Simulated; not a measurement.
The numbers below are computed, except where a source is named.
All-electron atom: neutral mendelevium in [Rn] 5f13 7s2.

Level of theory: scalar-relativistic Kohn-Sham, PBE, spin-polarised, spherical densities, point nucleus; open shells are filled with parallel spins first (spin-orbit coupling, left out, can overturn this in heavy ions); hard spherical wall at 15 bohr (a radial shooting solver on a logarithmic mesh with Libxc functionals).

Energy parts (eV):
total: -970195.06
kinetic: 1199856.60
electron-nucleus: -2510896.73
Hartree: 356124.71
exchange-correlation: -15279.63

Orbitals (lengths in bohr, moments of r in powers of bohr):
[
 {"orbital": "1s down", "occ.": "1", "eigenvalue (eV)": "-146692.7", "<r^2>": "0.0001975"},
 {"orbital": "1s up", "occ.": "1", "eigenvalue (eV)": "-146692.7", "<r^2>": "0.0001975"},
 {"orbital": "2s up", "occ.": "1", "eigenvalue (eV)": "-28460.28", "<r^2>": "0.002916"},
 {"orbital": "2s down", "occ.": "1", "eigenvalue (eV)": "-28460.28", "<r^2>": "0.002916"},
 {"orbital": "2p up", "occ.": "3", "eigenvalue (eV)": "-22694.39", "<r^2>": "0.002774"},
 {"orbital": "2p down", "occ.": "3", "eigenvalue (eV)": "-22694.38", "<r^2>": "0.002774"},
 {"orbital": "3s up", "occ.": "1", "eigenvalue (eV)": "-7390.035", "<r^2>": "0.01875"},
 {"orbital": "3s down", "occ.": "1", "eigenvalue (eV)": "-7389.888", "<r^2>": "0.01875"},
 {"orbital": "3p up", "occ.": "3", "eigenvalue (eV)": "-5825.318", "<r^2>": "0.02106"},
 {"orbital": "3p down", "occ.": "3", "eigenvalue (eV)": "-5825.160", "<r^2>": "0.02106"},
 {"orbital": "3d up", "occ.": "5", "eigenvalue (eV)": "-4675.543", "<r^2>": "0.01770"},
 {"orbital": "3d down", "occ.": "5", "eigenvalue (eV)": "-4675.417", "<r^2>": "0.01770"},
 {"orbital": "4s up", "occ.": "1", "eigenvalue (eV)": "-1979.081", "<r^2>": "0.08491"},
 {"orbital": "4s down", "occ.": "1", "eigenvalue (eV)": "-1978.987", "<r^2>": "0.08491"},
 {"orbital": "4p up", "occ.": "3", "eigenvalue (eV)": "-1470.956", "<r^2>": "0.1023"},
 {"orbital": "4p down", "occ.": "3", "eigenvalue (eV)": "-1470.880", "<r^2>": "0.1023"},
 {"orbital": "4d up", "occ.": "5", "eigenvalue (eV)": "-1032.780", "<r^2>": "0.1106"},
 {"orbital": "4d down", "occ.": "5", "eigenvalue (eV)": "-1032.694", "<r^2>": "0.1105"},
 {"orbital": "4f up", "occ.": "7", "eigenvalue (eV)": "-592.5149", "<r^2>": "0.1041"},
 {"orbital": "4f down", "occ.": "7", "eigenvalue (eV)": "-592.3755", "<r^2>": "0.1041"},
 {"orbital": "5s up", "occ.": "1", "eigenvalue (eV)": "-455.4993", "<r^2>": "0.3446"},
 {"orbital": "5s down", "occ.": "1", "eigenvalue (eV)": "-455.0723", "<r^2>": "0.3444"},
 {"orbital": "5p up", "occ.": "3", "eigenvalue (eV)": "-292.4299", "<r^2>": "0.4485"},
 {"orbital": "5p down", "occ.": "3", "eigenvalue (eV)": "-291.8873", "<r^2>": "0.4483"},
 {"orbital": "5d up", "occ.": "5", "eigenvalue (eV)": "-141.7976", "<r^2>": "0.6043"},
 {"orbital": "5d down", "occ.": "5", "eigenvalue (eV)": "-141.1788", "<r^2>": "0.6041"},
 {"orbital": "6s up", "occ.": "1", "eigenvalue (eV)": "-62.2645", "<r^2>": "1.681"},
 {"orbital": "6s down", "occ.": "1", "eigenvalue (eV)": "-61.7455", "<r^2>": "1.687"},
 {"orbital": "6p up", "occ.": "3", "eigenvalue (eV)": "-25.4259", "<r^2>": "2.847"},
 {"orbital": "6p down", "occ.": "3", "eigenvalue (eV)": "-25.0786", "<r^2>": "2.866"},
 {"orbital": "5f up", "occ.": "7", "eigenvalue (eV)": "-5.6648", "<r^2>": "1.483"},
 {"orbital": "5f down", "occ.": "6", "eigenvalue (eV)": "-5.0902", "<r^2>": "1.511"},
 {"orbital": "7s up", "occ.": "1", "eigenvalue (eV)": "-4.1050", "<r^2>": "16.47"},
 {"orbital": "7s down", "occ.": "1", "eigenvalue (eV)": "-4.0659", "<r^2>": "16.63"},
 {"orbital": "7p up", "occ.": "0", "eigenvalue (eV)": "-0.7840", "<r^2>": "41.78"},
 {"orbital": "7p down", "occ.": "0", "eigenvalue (eV)": "-0.7772", "<r^2>": "42.09"},
 {"orbital": "6d up", "occ.": "0", "eigenvalue (eV)": "-0.3813", "<r^2>": "22.74"},
 {"orbital": "6d down", "occ.": "0", "eigenvalue (eV)": "-0.3300", "<r^2>": "23.78"},
 {"orbital": "6f down", "occ.": "0", "eigenvalue (eV)": "2.1333", "<r^2>": "94.70"},
 {"orbital": "6f up", "occ.": "0", "eigenvalue (eV)": "2.1398", "<r^2>": "94.67"}
]

The highest occupied level is 7s down at -4.066 eV. The density falls to 0.001 e/bohr^3 at r = 4.98 bohr. The pressure on the wall is 0.0000877 GPa. Spin moment in Bohr magnetons: 1.

The run behind this needed 0.42 s of wall time on one thread (processor not recorded).
